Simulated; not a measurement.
Ionisation ladder of zirconium, from Zr to Zr21+. Each ion is in the ground configuration listed by NIST, and IE = E(next ion) - E(this ion). Method: Dirac Kohn-Sham, PBE, spin-unpolarised, spherical densities, finite nucleus; open shells fill j = l - 1/2 first; Fermi nuclear charge, rms radius 4.2694 fm; computed with a radial shooting solver on a logarithmic mesh with Libxc functionals.

species      configuration  E (hartree)  IE, Delta-SCF (eV)  -e(HOMO) (eV)   HOMO  <r> HOMO (bohr)  IE, NIST (eV)       kind  error (eV)
Zr            [Kr] 4d2 5s2  -3598.91980               7.123          3.641  4d3/2             2.29          6.634       exp.      +0.489
Zr+           [Kr] 4d2 5s1  -3598.65805              12.923          9.927  5s1/2             3.43         13.130       exp.      -0.207
Zr2+              [Kr] 4d2  -3598.18314              22.697         17.354  4d3/2             2.00         23.170  semi-emp.      -0.473
Zr3+              [Kr] 4d1  -3597.34903              34.325         28.291  4d3/2             1.83         34.418       exp.      -0.093
Zr4+                  [Kr]  -3596.08760              80.292         72.167  4p3/2             1.32          80.35  semi-emp.      -0.056
Zr5+     [Ar] 3d10 4s2 4p5  -3593.13692              96.986         88.531  4p3/2             1.29          96.38  semi-emp.      +0.606
Zr6+     [Ar] 3d10 4s2 4p4  -3589.57274              114.30         105.54  4p3/2             1.26            112     theory        +2.3
Zr7+     [Ar] 3d10 4s2 4p3  -3585.37239              132.16         123.14  4p3/2             1.23          133.7  semi-emp.        -1.5
Zr8+     [Ar] 3d10 4s2 4p2  -3580.51564              153.13         143.73  4p1/2             1.18            153     theory        +0.1
Zr9+     [Ar] 3d10 4s2 4p1  -3574.88816              172.20         162.60  4p1/2             1.15         172.02  semi-emp.        +0.2
Zr10+        [Ar] 3d10 4s2  -3568.55983              216.77         206.47  4s1/2             1.07          214.9  semi-emp.        +1.9
Zr11+        [Ar] 3d10 4s1  -3560.59372              237.71         227.15  4s1/2             1.06         236.25       exp.        +1.5
Zr12+            [Ar] 3d10  -3551.85790              426.91         403.44  3d5/2            0.442            426     theory        +0.9
Zr13+             [Ar] 3d9  -3536.16910              475.01         450.67  3d5/2            0.432            470     theory        +5.0
Zr14+             [Ar] 3d8  -3518.71291              524.80         499.62  3d5/2            0.423            520     theory        +4.8
Zr15+             [Ar] 3d7  -3499.42673              576.27         550.26  3d5/2            0.414            573     theory        +3.3
Zr16+             [Ar] 3d6  -3478.24935              629.36         602.54  3d5/2            0.406            622     theory        +7.4
Zr17+             [Ar] 3d5  -3455.12079              684.05         656.44  3d5/2            0.398            690     theory        -5.9
Zr18+             [Ar] 3d4  -3429.98233              743.85         715.32  3d3/2            0.388            745     theory        -1.2
Zr19+             [Ar] 3d3  -3402.64635              801.94         772.64  3d3/2            0.381            803     theory        -1.1
Zr20+             [Ar] 3d2  -3373.17542              861.55         831.50  3d3/2            0.374            863     theory        -1.4
Zr21+             [Ar] 3d1  -3341.51403              922.63         891.85  3d3/2            0.368            922     theory        +0.6

Reference values: NIST Atomic Spectra Database (exp. = measured, semi-emp. = semi-empirical, theory = theoretical value adopted there). Errors are taken from the NIST values before rounding. The ionisation energy per charge of the ion left behind rises most, in proportion, at Zr4+ ([Kr]), from 8.581 to 16.058 eV. Against the entries that are not theoretical the mean signed error is +0.4 % and the largest +7.4 %. Spin polarisation and multiplet splitting are left out, so open shells lie too high by an amount that depends on their filling.

Beside tabulated values, note that spin-unpolarised runs miss the spin-polarisation part of the exchange energy of open shells.

Run times: 23 timed runs behind this needed 0.06 to 3.4 s of wall time each (median 0.08 s), on one thread (processor not recorded).
